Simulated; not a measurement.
Program: an electronic-structure code. Geometries: PBE0-D4/def2-TZVP. ΔE: electronic, gas phase. CCSD(T)/CBS adds triple-zeta CCSD(T) − MP2 to the extrapolated MP2 energy (def2 sets, frozen cores). For Br outer-core shells are correlated without core-valence functions, which leaves a few kJ/mol of doubt a bond. Scalar relativity is left out up to krypton. Each species was taken in one conformer, which may not be the lowest.

`C=CC[SiH](OC)OC` + HBr → `CO[SiH](Br)OC` + propene  (ligand exchange at the Si–C bond)

```
          species  CCSD(T)/CBS(def2) energy (Eh)
`C=CC[SiH](OC)OC`                     -636.97303
              HBr                    -2573.91920
  `CO[SiH](Br)OC`                    -3093.18622
           `C=CC`                     -117.74610
```

(1) Work out ΔE.

Largest T1 diagnostic among the species: 0.011.

Results:

(1) ΔE = (-3093.18622) + (-117.74610) − (-636.97303) − (-2573.91920) = -0.04009 Eh = -105.3 kJ/mol.

In def2-TZVPP, CCSD(T) changes the Hartree–Fock value by +19.4 kJ/mol (the triples alone add +1.9 kJ/mol) and MP2 changes it by +14.3 kJ/mol. The D4 term adds +6.0 kJ/mol with B3LYP and +4.3 kJ/mol with PBE0; it sums over pairs of atoms, weighted by their polarisabilities, and B3LYP, whose exchange is more repulsive, gets the larger term.

B3LYP here is the variant with VWN-RPA as its local correlation; programs differ in this.

Wall times of runs on species here (2 to 20 atoms): PBE0-D4/def2-TZVPP single point (4 runs), 0.5 to 9.5 s each on 2 to 3 threads, plus one NVIDIA H100 GPU for 2 of the runs; PBE0-D4/def2-TZVP relaxation (4 runs), 2.5 to 71 s each on 2 to 3 threads, plus one NVIDIA H100 GPU for 2 of the runs. The processor was AMD EPYC 7R13 (where recorded). Some hosts and some GPUs were shared with other jobs. The program was a development build.
